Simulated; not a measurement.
All-electron atom: Rn3+ in [Hg] 6p3. Calculated with a radial shooting solver on a logarithmic mesh with Libxc functionals: scalar-relativistic Kohn-Sham, BLYP, spin-unpolarised, spherical densities, point nucleus.

Unscreened Slater integrals over Kohn-Sham orbitals (eV).

integral,value
"F0(6p,6p)",11.296
"F2(6p,6p)",6.2119
"F0(6p,6s)",12.300
"G1(6p,6s)",7.7412
"F0(6p,5d)",13.744
"F2(6p,5d)",4.5972
"G1(6p,5d)",1.5654
"G3(6p,5d)",1.4240
"F0(6p,5p)",14.102
"F2(6p,5p)",3.7610
"G0(6p,5p)",0.65494
"G2(6p,5p)",0.89824
"F0(6s,6s)",13.787
"F0(6s,5d)",16.209
"G2(6s,5d)",3.1241
"F0(6s,5p)",16.784
"G1(6s,5p)",1.4157
"F0(5d,5d)",22.902
"F2(5d,5d)",12.108
"F4(5d,5d)",8.1761
"F0(5d,5p)",25.051
"F2(5d,5p)",12.932
"G1(5d,5p)",15.963
"G3(5d,5p)",10.010
"F0(5p,5p)",28.097
"F2(5p,5p)",15.179

Derived for the open shells (J is the average intra-shell exchange parameter used in DFT+U). 6p: J = F2/5 = 1.242 eV.

Cost: the calculation behind this needed 0.19 s of wall time on one thread (processor not recorded).
